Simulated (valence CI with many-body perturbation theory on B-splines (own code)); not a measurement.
Values are calculated unless marked as measured or tabulated.
**Level structure of Bk³²⁺**

Level of theory: relativistic CI+MBPT: five valence electrons over a frozen Dirac-Fock core [Kr] 4d10 4f14, a basis of 9 s, 9 p, 8 d, 6 f, 3 g, 1 h functions for each j, with the one-electron correlation potential Σ1, the two-electron term Σ2, the three-electron term Σ3, Breit, model QED; selected CI, second order for the rest, scaled by the run's own slope (own B-spline code, finite nucleus).

The last digits are not significant, and no measured levels were compared; by estimate large intervals hold to a few tenths of a per cent, small ones and those within an open d or f shell to about a per cent. The list stops below the first excitations out of the core.

Levels 1 to 10 of 10, with energies above the lowest level, (5s^2 5p1/2^2 5p3/2) J=3/2. "Leading %" is the weight of the configuration and term that name the level; weights of strongly mixed levels are sums over their largest components and can fall short, so below about 35 % the name and the second component can differ from the true leading terms, or belong to a minority configuration. In the jj column 3d3/2^4 stands for four electrons in 3d with j = 3/2.

```tsv
No.	Configuration	Term	J	E (eV)	Leading %	g	Leading jj
1	5s2 5p3	2P°	3/2	0.00	48	1.352	5s^2 5p1/2^2 5p3/2 (99 %)
2	5s2 5p3	4S°	3/2	94.88	55	1.462	5s^2 5p1/2 5p3/2^2 (99 %)
3	5s2 5p3	2D°	5/2	98.49	99	1.197	5s^2 5p1/2 5p3/2^2 (99 %)
4	5s2 5p3	2P°	1/2	103.16	99	0.661	5s^2 5p1/2 5p3/2^2 (99 %)
5	5s2 5p2 5d	2D	3/2	119.97	40	0.788	5s^2 5p1/2^2 5d3/2 (99 %)
6	5s2 5p2 5d	2D	5/2	141.88	32	1.211	5s^2 5p1/2^2 5d5/2 (96 %)
7	5s 5p4	4P	5/2	172.79	68	1.469	5s 5p1/2^2 5p3/2^2 (95 %)
8	5s 5p4	2S	1/2	182.59	61	2.070	5s 5p1/2^2 5p3/2^2 (95 %)
9	5s 5p4	2P	3/2	183.54	45	1.183	5s 5p1/2^2 5p3/2^2 (92 %)
10	5s2 5p3	2P°	3/2	198.75	51	1.314	5s^2 5p3/2^3 (99 %)
```

The ionisation energy to 5s2 5p2 3P_0 of the next ion comes out as 1062.8 eV (NIST: 1080 ± 50 eV (theoretical)). All 10 levels together are meant to be complete up to 209.33 eV.

Timing: the calculation behind this took 1.7 min (wall time) on one thread of Arm Neoverse V2. The host was shared, so the time is rough.
